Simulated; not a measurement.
Reactions of `OB(S)[SiH2][SiH3]`.

Program: an electronic-structure code. Geometries: PBE0-D4/def2-TZVP. ΔE: electronic, gas phase. CCSD(T)/CBS is the MP2 limit (def2-TZVPP, def2-QZVPP) plus CCSD(T) − MP2 in def2-TZVPP, frozen cores. This one scheme is used for every species, atoms too. Functionals use def2-TZVPP. No spin–orbit coupling; open shells (•) take unrestricted orbitals. Spin–orbit coupling would lower the free atoms: a little for B, O, S, Si. Each species was taken in one conformer, which may not be the lowest.

```
                                                              reaction  PBE-D4 (kJ/mol)  HF/CBS(def2) (kJ/mol)  ωB97X-V (kJ/mol)  CCSD(T)/CBS(def2) (kJ/mol)
                      `OB(S)[SiH2][SiH3]` → `O[B]S`• + `[SiH2][SiH3]`•              347                    253               367                         363
                       `OB(S)[SiH2][SiH3]` + BH₃ → `BB(O)S` + disilane                5                     -2                 5                           8
                           `OB(S)[SiH2][SiH3]` + H₂ → `OBS` + disilane              -20                    -70               -35                         -31
  `OB(S)[SiH2][SiH3]` + `C[O][AlH2]` → `C[O][AlH][SiH2][SiH3]` + `OBS`              -32                    -30               -28                         -30
                 `OB(S)[SiH2][SiH3]` + H–F → `OB(F)[SiH2][SiH3]` + H₂S              -64                   -104               -79                         -69
                 `OB(S)[SiH2][SiH3]` + NH₃ → `NB(S)[SiH2][SiH3]` + H₂O                5                     13                 7                           4
                     `OB(S)[SiH2][SiH3]` → B• + 7 H• + O• + S• + 2 Si•             3966                   2934              3970                        3938
                 `OB(S)[SiH2][SiH3]` + H–F → `FB(S)[SiH2][SiH3]` + H₂O               -6                    -16                -9                          -5
`OB(S)[SiH2][SiH3]` + `[NH2][AlH2]` → `[AlH2][NH][SiH2][SiH3]` + `OBS`              -43                    -80               -58                         -59
                      `OB(S)[SiH2][SiH3]` + HCl → `OB(S)Cl` + disilane              -88                   -116               -99                         -95
```

Largest T1 diagnostic: 0.016, for `O[B]S`•.

Wall times of runs on species here (2 to 14 atoms): PBE-D4/def2-TZVPP single point (21 runs), 0.1 to 3.9 s each; wB97X-V/def2-TZVPP single point (21 runs), 0.15 to 14 s each; PBE0-D4/def2-TZVP relaxation (21 runs), 0.15 s to 3.4 min each; PBE0-D4/def2-TZVP vibrational analysis (15 runs), 0.15 s to 3 min each. They ran on 2 to 4 threads of various AMD EPYC, Arm Neoverse and Intel Xeon processors (where recorded). Some hosts were shared, and the program was a development build.
